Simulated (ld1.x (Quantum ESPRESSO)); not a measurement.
**Pt (Z = 78) TM: all-electron and pseudo phase curves**

```
Element                 : Pt (Z = 78)
Generator               : ld1.x (Quantum ESPRESSO) 7.5
Type                    : norm-conserving Troullier–Martins (Kleinman–Bylander form)
Functional              : PBEsol
Relativity              : scalar-relativistic
Frozen core             : [Kr] 4d10
Valence charge          : 32
Reference configuration : 4f14 5s2 5p6 5d9 6s0 6p0 (charge +1)
Partial waves           : 5s (bound): rc 0.85 bohr; 5p (bound): rc 1.05 bohr; 5d (bound): rc 2.15 bohr; 4f (bound): rc 0.80 bohr
Local potential         : all-electron potential smoothed inside 1.40 bohr (lloc = -1)
Core correction         : a·sin(br)/r model core inside 0.50 bohr
```

The phase is arctan(r·u′/u) with u = r·R(r), unwrapped; energies in Ry, scanned from -10 to 5 Ry. A pole is an energy at which the radial function vanishes at the test radius. The pseudo phase is shifted by a multiple of π to meet the all-electron one at the reference energy, and phase errors are pseudo minus all-electron; the curves can meet again beyond the range given. Levels narrower than the energy grid can be missing from the lists of poles.

```json
{"channel": "s", "radius (bohr)": "2.34", "reference energy (Ry)": "-8.09", "poles, all-electron": "-8.06, 2.33", "poles, pseudo": "-8.06, 2.41", "unbroken range about the reference energy with phases within 0.05 rad": "the whole range", "phase error 1 Ry above the reference energy (rad)": "+0.000"}
{"channel": "p", "radius (bohr)": "2.34", "reference energy (Ry)": "-4.73", "poles, all-electron": "-4.62, 4.48", "poles, pseudo": "-4.62, 4.42", "unbroken range about the reference energy with phases within 0.05 rad": "the whole range", "phase error 1 Ry above the reference energy (rad)": "-0.000"}
{"channel": "d", "radius (bohr)": "2.34", "reference energy (Ry)": "-1.05", "poles, all-electron": "-0.40", "poles, pseudo": "-0.40", "unbroken range about the reference energy with phases within 0.05 rad": "the whole range", "phase error 1 Ry above the reference energy (rad)": "-0.000"}
{"channel": "f", "radius (bohr)": "2.34", "reference energy (Ry)": "-5.76", "poles, all-electron": "-5.74, 4.01", "poles, pseudo": "-5.74, 4.46", "unbroken range about the reference energy with phases within 0.05 rad": "below 0.9", "phase error 1 Ry above the reference energy (rad)": "+0.000"}
```

A Bessel basis up to 400 Ry misses an occupied level by 0.22 Ry, so cutoffs and ghosts were not judged.

Phases in the f channel:

```tsv
E (Ry)	all-electron	pseudo
-10.00	1.440	1.440
-9.52	1.436	1.436
-9.04	1.433	1.433
-8.56	1.430	1.430
-8.08	1.426	1.426
-7.60	1.421	1.422
-7.12	1.417	1.417
-6.64	1.412	1.412
-6.16	1.406	1.406
-5.68	-1.735	-1.735
-5.20	-1.747	-1.747
-4.72	-1.755	-1.755
-4.24	-1.764	-1.763
-3.76	-1.774	-1.773
-3.28	-1.785	-1.785
-2.80	-1.799	-1.799
-2.32	-1.816	-1.816
-1.84	-1.837	-1.836
-1.36	-1.864	-1.863
-0.88	-1.900	-1.898
-0.40	-1.952	-1.948
0.08	-2.033	-2.024
0.56	-2.176	-2.154
1.04	-2.482	-2.417
1.52	-3.205	-3.021
2.00	-4.011	-3.846
2.48	-4.374	-4.282
2.96	-4.540	-4.478
3.44	-4.636	-4.585
3.92	-4.702	-4.655
4.40	-4.755	-4.707
4.88	-4.804	-4.750
```

Time and hardware: the run behind this needed 3.6 s of wall time on one thread (processor not recorded).
